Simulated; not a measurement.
Dy II, configuration [Xe] 4f10 6s1.

Calculated with a radial shooting solver on a logarithmic mesh with Libxc functionals: Dirac Kohn-Sham, PW91, spin-unpolarised, spherical densities, point nucleus; open shells fill j = l - 1/2 first.

Energy parts (hartree):
total: -12169.4297
kinetic: 13351.5305
electron-nucleus: -29994.0379
Hartree: 4738.7935
exchange-correlation: -265.7158

Orbitals (lengths in bohr, moments of r in powers of bohr; r(max) is where P^2 peaks):
| orbital | occ. | eigenvalue (hartree) | <r^4> | <1/r> | r(max) | <r> |
|---|---|---|---|---|---|---|
| 1s1/2 | 2 | -1970.277 | 9.911e-07 | 74.59 | 0.01337 | 0.02111 |
| 2s1/2 | 2 | -328.1076 | 0.0001552 | 17.87 | 0.07620 | 0.08921 |
| 2p1/2 | 2 | -312.0520 | 0.00009552 | 17.84 | 0.05739 | 0.07437 |
| 2p3/2 | 4 | -282.6334 | 0.0001279 | 15.62 | 0.06342 | 0.08143 |
| 3s1/2 | 2 | -73.20390 | 0.005957 | 6.526 | 0.2156 | 0.2341 |
| 3p1/2 | 2 | -66.20340 | 0.005381 | 6.441 | 0.2030 | 0.2238 |
| 3p3/2 | 4 | -60.09436 | 0.006689 | 5.876 | 0.2157 | 0.2371 |
| 3d3/2 | 4 | -48.06661 | 0.004769 | 5.758 | 0.1708 | 0.2096 |
| 3d5/2 | 6 | -46.73269 | 0.005100 | 5.619 | 0.1744 | 0.2138 |
| 4s1/2 | 2 | -14.66222 | 0.1466 | 2.728 | 0.4944 | 0.5299 |
| 4p1/2 | 2 | -11.90177 | 0.1659 | 2.619 | 0.4976 | 0.5404 |
| 4p3/2 | 4 | -10.53627 | 0.2066 | 2.425 | 0.5246 | 0.5710 |
| 4d3/2 | 4 | -5.99288 | 0.2934 | 2.204 | 0.5298 | 0.6037 |
| 4d5/2 | 6 | -5.74575 | 0.3153 | 2.156 | 0.5385 | 0.6146 |
| 5s1/2 | 2 | -2.03436 | 5.471 | 1.024 | 1.159 | 1.302 |
| 5p1/2 | 2 | -1.29317 | 9.578 | 0.8961 | 1.267 | 1.471 |
| 5p3/2 | 4 | -1.12067 | 12.77 | 0.8268 | 1.351 | 1.577 |
| 4f5/2 | 6 | -0.36668 | 3.789 | 1.566 | 0.5365 | 0.8661 |
| 4f7/2 | 4 | -0.33447 | 4.432 | 1.540 | 0.5418 | 0.8866 |
| 6s1/2 | 1 | -0.32569 | 369.1 | 0.3387 | 3.233 | 3.717 |
| 5d3/2 | 0 | -0.25960 | 167.3 | 0.4788 | 1.978 | 2.745 |
| 5d5/2 | 0 | -0.24988 | 188.7 | 0.4635 | 2.038 | 2.831 |
| 6p1/2 | 0 | -0.21011 | 928.0 | 0.2666 | 4.023 | 4.679 |
| 6p3/2 | 0 | -0.19617 | 1137 | 0.2516 | 4.272 | 4.945 |

The highest occupied level is 6s1/2 at -8.862 eV. The density falls to 0.001 e/bohr^3 at r = 4.42 bohr. For comparison, the ionisation energy in NIST's Atomic Spectra Database is 11.65 eV (semi-empirical). In exact Kohn-Sham theory the highest level is minus the ionisation energy, but local and semilocal functionals leave it too shallow, through self-interaction and a potential that decays too fast; potentials with the right tail come closer.

Beside tabulated values, note that spin-unpolarised runs miss the spin-polarisation part of the exchange energy of open shells.

Run time: the calculation behind this needed 0.29 s on one thread of Arm Neoverse N1. The host was shared with other jobs, which can slow a run.
